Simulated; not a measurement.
Reactions of `FB[SiH3]`.

Computed with an electronic-structure code on PBE0-D4/def2-TZVP structures; ΔE is electronic, products minus reactants. CCSD(T)/CBS adds triple-zeta CCSD(T) − MP2 to the extrapolated MP2 energy (def2 sets, frozen cores). This one scheme is used for every species, atoms too. DFT in def2-TZVPP. Open shells (•) are unrestricted, without spin–orbit coupling. Spin–orbit coupling would lower the free atoms: a little for B, F, Si. Bonds to Ga, Ge are less sure, by a few kJ/mol each and by 10 to 20 or more in all where they break to atoms, as the def2 sets lack core-valence functions. Scalar relativity is left out up to krypton. Each species was taken in one conformer, which may not be the lowest.

```csv
reaction,r2SCAN-D4 (kcal/mol),MP2/CBS(def2) (kcal/mol),CCSD/CBS(def2) (kcal/mol)
`FB[SiH3]` + `C[SiH2][GeH2][SH]` → `FB[SiH2]S` + `C[SiH2][GeH3]`,-2.3,-1.8,-1.8
`FB[SiH3]` + `N[SiH2][O][GeH3]` → `FB[O][GeH3]` + `N[SiH2][SiH3]`,-15.4,-13.4,-13.2
`FB[SiH3]` + `C#C[SiH2][AlH][SiH3]` → `[SiH3][BH][AlH][SiH3]` + `C#C[SiH2]F`,13.5,8.6,5.2
`FB[SiH3]` + `[NH2][Ge][OH]` → `[NH2][Ge][O][SiH3]` + `BF`,-30.2,-34.5,-32.4
`FB[SiH3]` → B• + F• + 4 H• + Si•,550.5,552.0,542.6
`FB[SiH3]` + `C#C/C=C\[SiH3]` → `FB[SiH2][SiH3]` + `C#CC=C`,-3.7,-0.7,-2.4
`FB[SiH3]` → `BF` + `[SiH2]`,55.8,52.5,48.7
`FB[SiH3]` + `[GaH2][GaH2]` → `[SiH3][BH][GaH2]` + `[F][GaH2]`,16.9,16.8,17.8
`FB[SiH3]` + `O[SiH2][SiH3]` → `FBO[SiH2][SiH3]` + SiH₄,-44.3,-45.5,-44.3
`FB[SiH3]` + `NCS` → `[SiH3]NCS` + `BF`,-17.1,-21.0,-18.5
```

Question: Give the CCSD(T)/CBS values in the same order. (An estimate is asked.)

Answer: The calculation gave: -1.8, -13.6, 7.9, -32.0, 547.7, -2.4, 49.8, 17.6, -44.1, -18.4 kcal/mol.

Largest T1 diagnostic: 0.015, for `C#C[SiH2][AlH][SiH3]`.

Wall times of runs on species here (3 to 12 atoms): PBE0-D4/def2-TZVPP single point (25 runs), 0.25 to 7.5 s each on 2 to 4 threads; r2SCAN-D4/def2-TZVPP single point (25 runs), 0.55 to 12 s each on 2 to 4 threads; CCSD(T)/def2-TZVPP single point (25 runs), 0.35 s to 5.3 min each on 2 to 4 threads, plus one NVIDIA H100 GPU for 2 of the runs; PBE0-D4/def2-TZVP vibrational analysis (18 runs), 0.9 s to 4.4 min each on 2 to 4 threads. They ran on various AMD EPYC and Arm Neoverse processors (where recorded). Some hosts and some GPUs were shared, and the program was a development build.
